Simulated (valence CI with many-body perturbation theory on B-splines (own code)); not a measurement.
**Questions on Rg106+**

Calculated by configuration interaction combined with many-body perturbation theory (CI+MBPT): three valence electrons over a frozen Dirac-Fock core [He], radial functions for each j: 11 s, 11 p, 9 d, 7 f, 5 g, 2 h, 1 i, with the one-electron correlation potential Σ1, the two-electron term Σ2, the three-electron term Σ3, Breit, model QED; selected CI, second order for the rest (own B-spline code, finite nucleus).

No measured spectrum was set against this ion. As an estimate, large intervals hold to a few tenths of a per cent, small ones and those within an open d or f shell to about a per cent. The start configuration was taken from a lighter ion of the sequence.

Levels are named by their leading jj configuration (3d3/2^4 stands for four electrons in 3d with j = 3/2), which in mixed levels can hold well under half, so a name can repeat and another be missing.

Rates and lifetimes use the calculated energies. Strong lines usually hold to 10 to 20 %, long lifetimes can be off by a factor of two.

Q: What is the ground level?

A: (2s^2 2p1/2) J=1/2, composition 100 % 2s2 2p 2P°, g = 0.527.

Q: How well does LS coupling describe the low levels?

A: Among the lowest 20 levels the leading LS term, summed over configurations, holds 77 % on average. For single configurations the figures are 76 % in LS and 99 % in jj coupling. Terms mix most in the J = 1/2 level at 510 eV, where the leading one holds 46 %.

Q: Among levels below 43371 eV, which E1 lines absorb most strongly from the ground level?

A: to (2s 2p1/2 2p3/2) J=3/2 at 0.1089 nm, f = 0.392; to (2s^2 3d3/2) J=3/2 at 0.03684 nm, f = 0.387; to (2s 2p1/2 2p3/2) J=1/2 at 0.1088 nm, f = 0.202.

Q: What is the ionisation energy?

A: 51966 eV.

Q: Where does the other parity begin?

A: At (2s 2p1/2^2) J=1/2, 510 eV.

Run time: the run behind this took 1.9 min (wall time) on one thread of Arm Neoverse V1. The host was shared with other jobs.
